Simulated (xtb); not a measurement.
hydrogen chloride (HCl), singlet, geometry from GFN2-xTB.

The xtb input:
```
$ xtb mol.xyz --gfn 2 --vomega --json

# file mol.xyz
2

Cl    -0.00000000    -0.00000000    -0.07094563
H      0.00000000     0.00000000     1.20607566
```

What does this run give for the vertical electron affinity (with the method's empirical shift), vertical ionisation energy (with the method's empirical shift)?


```json
{
  "vertical electron affinity (with the method's empirical shift)": "-5.70 eV",
  "vertical ionisation energy (with the method's empirical shift)": "11.96 eV"
}
```
